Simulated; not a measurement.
An input meant for [FeCp(C5H4CCH)]+ (C12H10Fe⁺) (charge 1, doublet; atoms displaced at random, 0.15 Å in each coordinate).

```yaml
crystal:
  periodic: [true, true, true]
  atoms:
    - {symbol: Fe, position_ang: [0.361928, 0.250168, 0.174102]}
    - {symbol: C, position_ang: [-0.755977, -0.073756, 1.659811]}
    - {symbol: C, position_ang: [-0.614222, 1.199396, 1.807807]}
    - {symbol: C, position_ang: [0.619713, 1.360752, 2.046110]}
    - {symbol: C, position_ang: [1.300090, 0.410992, 1.809855]}
    - {symbol: C, position_ang: [0.313329, -0.890291, 1.986921]}
    - {symbol: H, position_ang: [-1.781085, -0.891541, 1.988936]}
    - {symbol: H, position_ang: [-1.584174, 1.764008, 1.932629]}
    - {symbol: H, position_ang: [1.083266, 2.573223, 1.968902]}
    - {symbol: H, position_ang: [2.540372, 0.299228, 2.050660]}
    - {symbol: H, position_ang: [0.780147, -1.816956, 1.647248]}
    - {symbol: C, position_ang: [-0.438072, -0.917191, -1.506990]}
    - {symbol: C, position_ang: [-0.872472, -1.991071, -1.639946]}
    - {symbol: C, position_ang: [-1.221011, -3.172157, -1.399954]}
    - {symbol: C, position_ang: [0.993314, -0.331705, -1.253813]}
    - {symbol: C, position_ang: [1.307267, 0.970672, -1.630014]}
    - {symbol: C, position_ang: [-0.222979, 1.988320, -1.494766]}
    - {symbol: C, position_ang: [-1.158123, -0.046968, -1.489154]}
    - {symbol: H, position_ang: [-1.758947, -4.221831, -1.752198]}
    - {symbol: H, position_ang: [2.090439, -1.222979, -1.544070]}
    - {symbol: H, position_ang: [1.949889, 1.950383, -1.399248]}
    - {symbol: H, position_ang: [-0.461661, 2.878219, -1.648828]}
    - {symbol: H, position_ang: [-2.268909, 0.627293, -1.487148]}
basis:
  gaussian: {orbitals: def2-mTZVPP}
total_charge: 1
magnetization: {spin_polarized: true, initial_magnetization: 1}
hamiltonian: {xc: {name: revPBE}, dispersion: d3bjatm}
accuracy: high
output: {forces: true}
```

```sh
$ dft run in.yaml --threads 2 --pin off --events-out ev --progress --plain --max-ram 22528MiB --backend cuda --devices 0, --max-vram 18GiB
```

(1) Predict how the program answers.

## Answers

(1) The input was rejected before any iteration. The species is marked periodic without a cell.
```
Error: YAML parse error: error: line 2 column 3: crystal: missing field `lattice` (a structure is typed as `lattice` and `atoms`, a molecule's as `atoms` in Å alone, or read from a run's directory, `checkpoint`)
 --> <input>:2:3
1 | crystal:
2 |   periodic: [true, true, true]
3 |   atoms:
4 |     - {symbol: Fe, position_ang: [0.361928, 0.250168, 0.174102]}
```

Cost: the run behind this (23 atoms in its input) lasted 0.05 s of wall time on one NVIDIA H100 GPU, with 2 threads of AMD EPYC 7R13. The host and GPU were shared, so the time is rough. The program was a development build.
